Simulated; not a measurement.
Someone proposes this structure and relaxes it. C2H8F2Si2 (intended: SMILES F[SiH2]CC[SiH2]F), torsions set: F1-Si2-C3-C4 = 180 deg, Si2-C3-C4-Si5 = -120 deg, C3-C4-Si5-F6 = 180 deg.

```xyz
14

F      2.1659    -1.9015     1.9774
Si     1.5218    -0.4348     1.4504
C      0.5896    -0.6948    -0.1613
C     -0.0274     0.5973    -0.7063
Si    -1.8977     0.5000    -0.8704
F     -2.4917     1.9581    -1.4745
H      0.6200     0.1054     2.4775
H      2.6141     0.5232     1.2255
H     -0.2262    -1.4195     0.0443
H      1.2686    -1.1516    -0.9122
H      0.1979     1.4244    -0.0006
H      0.4174     0.8590    -1.6898
H     -2.5086     0.2224     0.4372
H     -2.2437    -0.5875    -1.7972
```
Charge 0, spin multiplicity 1.

Task: What does the optimisation end at, by PBE/def2-TZVP, restricted?

Result: After 19 energy evaluations the energy has fallen by 0.287 eV and the intended bonds are there. The end point (C2h): minimum. The set torsions now read -180, 180, -180°.

Final geometry:
```xyz
14

F      2.4052    -1.8805     1.7647
Si     1.8399    -0.4521     1.2424
C      0.2653    -0.6835     0.2501
C     -0.2665     0.6837    -0.2482
Si    -1.8393     0.4520    -1.2432
F     -2.4004     1.8797    -1.7719
H      1.5765     0.3994     2.4426
H      2.8996     0.1740     0.3940
H     -0.4837    -1.1926     0.8795
H      0.4714    -1.3593    -0.5968
H     -0.4742     1.3589     0.5988
H      0.4831     1.1937    -0.8763
H     -2.9027    -0.1693    -0.3958
H     -1.5741    -0.4041    -2.4398
```

Bonds are judged by distance (1.2 times the sum of covalent radii, 1.32 for bridging hydrogen, 1.5 where pieces are held stiffly; atoms across a flat four-ring of two O, N, S or halogen bridges, and doubly bridged s-block atoms, are not joined).

The first relaxation and Hessian took about 8 core-minutes (a rough figure).
